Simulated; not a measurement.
Reactions of `[CH3][GaH][O][InH2]`.

Program: an electronic-structure code. Geometries: PBE0-D4/def2-TZVP. ΔE: electronic, gas phase. CCSD(T)/CBS is the MP2 limit (def2-TZVPP, def2-QZVPP) plus CCSD(T) − MP2 in def2-TZVPP, frozen cores. This one scheme is used for every species, atoms too. For atomizations the MP2-based limit and the directly extrapolated one differ by several kJ/mol either way, and by 10 to 25 for some Ge, Se and Sn compounds, so smaller differences from it don't rank the levels. No spin–orbit coupling; open shells (•) take unrestricted orbitals. Spin–orbit coupling would lower the free atoms: a little for C, O; clearly for Ga; strongly for In. Elements past krypton have def2 core potentials. For Ga, In, Se outer-core shells are correlated without core-valence functions, so the limit isn't a true one: a few kJ/mol of doubt a bond, and 10 to 20 or more in all where bonds break to atoms. Scalar relativity is left out up to krypton. One conformer a species, not always the lowest.

Order these by ΔE at CCSD(T)/CBS, lowest first. (An estimate is asked.)
A. `[CH3][GaH][O][InH2]` + `OCF` → `[CH3][GaH][O]CF` + `[OH][InH2]`
B. `[CH3][GaH][O][InH2]` + `N=C=O` → `[CH3][GaH][N]=C=O` + `[OH][InH2]`
C. `[CH3][GaH][O][InH2]` + `C=C(N)BF` → `C=[C](N)[GaH][CH3]` + `FB[O][InH2]`
D. `[CH3][GaH][O][InH2]` + `C[SeH]` → `[CH3][GaH][Se]C` + `[OH][InH2]`
E. `[CH3][GaH][O][InH2]` + `C=N` → `C=[N][GaH][CH3]` + `[OH][InH2]`
F. `[CH3][GaH][O][InH2]` → C• + Ga• + 6 H• + In• + O•
G. `[CH3][GaH][O][InH2]` + `N=CF` → `[CH3][GaH][C](=N)F` + `[OH][InH2]`
H. `[CH3][GaH][O][InH2]` + `CB1CN1` → `[InH2][B]1CN1` + `C[O][GaH][CH3]`

C (-68.1 kJ/mol), D (-41.0 kJ/mol), B (-23.1 kJ/mol), A (-0.9 kJ/mol), E (+46.7 kJ/mol), G (+74.5 kJ/mol), H (+147.1 kJ/mol), F (+2989.5 kJ/mol).

Largest T1 diagnostic: 0.018, for `N=C=O`.

Wall-clock times of runs on species here (4 to 13 atoms): PBE0-D4/def2-TZVPP single point (18 runs), 0.75 to 5 s each on 2 to 4 threads, plus one NVIDIA H100 GPU for one of the runs; PBE0-D4/def2-TZVP vibrational analysis (15 runs), 11 s to 3.6 min each on 2 to 4 threads, plus one NVIDIA H100 GPU for one of the runs. They ran on various AMD EPYC and Arm Neoverse processors (where recorded). Some hosts and some GPUs were shared with other jobs. The program was a development build.
